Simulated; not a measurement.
Species: C2H4B2 with one electron removed (charge 1, multiplicity 2), formula C2H4B2.

Q: How many basis functions does frozen-core CCSD(T)/cc-pVTZ // CAM-B3LYP-D3(BJ)/def2-TZVP use, how many core orbitals are frozen, and how many electrons are correlated?

A: 176 basis functions and 4 frozen orbitals, which leaves 17 correlated electrons. Core time is of the order of minutes.
